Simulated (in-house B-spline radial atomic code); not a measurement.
Radial electron density of Po XXIV (Po23+), [Kr] 4d10 4f14 5s1. Computed with an all-electron radial atomic-structure program (B-spline basis): scalar-relativistic (X2C) Hartree-Fock, spin-polarised, averaged over the determinants with the given up and down occupations, Fermi nucleus of rms radius 5.5628 fm.

One-electron X2C: radii and densities carry no picture-change correction, so inner-shell <1/r> comes out high (for 1s by about 2 % at Z = 33, 5 % at 54, 10 % at 75, 30 % at 118) and <r> low.

Columns: r (bohr), 4πr²n(r) (electrons per bohr), bar.

```
0.000238    3.758 #
 0.00029    4.893 #
0.000354    6.356 ##
0.000431    8.194 ##
0.000525    10.53 ###
 0.00064    13.49 ####
 0.00078     17.2 #####
 0.00095    21.79 ######
 0.00116    27.53 ########
 0.00141    34.36 #########
 0.00172    42.66 ############
 0.00209     52.2 ##############
 0.00255     63.3 #################
 0.00311     75.5 #####################
 0.00379    88.25 ########################
 0.00462    100.8 ############################
 0.00563    111.8 ###############################
 0.00686      120 #################################
 0.00836    123.9 ##################################
  0.0102    122.8 ##################################
  0.0124    117.2 ################################
  0.0151    109.4 ##############################
  0.0184    103.7 #############################
  0.0225    105.4 #############################
  0.0274    117.2 ################################
  0.0333    136.4 ######################################
  0.0406    154.5 ###########################################
  0.0495    159.6 ############################################
  0.0603    147.7 #########################################
  0.0735    129.5 ####################################
  0.0896    124.2 ##################################
   0.109    137.6 ######################################
   0.133    149.9 #########################################
   0.162    136.3 ######################################
   0.198    103.2 ############################
   0.241    85.77 ########################
   0.293    93.83 ##########################
   0.357    100.1 ############################
   0.436    81.04 ######################
   0.531    47.89 #############
   0.647    21.23 ######
   0.788    7.472 ##
    0.96    2.075 #
    1.17    0.399 
    1.43  0.04195 
    1.74 0.002152 
    2.12 4.127e-05 
    2.58 2.591e-07
```

On this grid the curve has 4 maxima, near 0.00836, 0.0495, 0.133, 0.357 bohr.

The 4f up radial function P(r) = rR(r), positive near the nucleus:

```
r (bohr)         P
  0.0184  0.001997
  0.0274  0.007862
  0.0406   0.02843
  0.0603   0.09386
  0.0896    0.2698
   0.133    0.6396
   0.198     1.188
   0.293       1.6
   0.436     1.466
   0.647    0.8301
    0.96    0.2374
    1.43   0.02285
```

Time and hardware: the calculation behind this took 0.3 s (wall time) on one thread (processor not recorded).
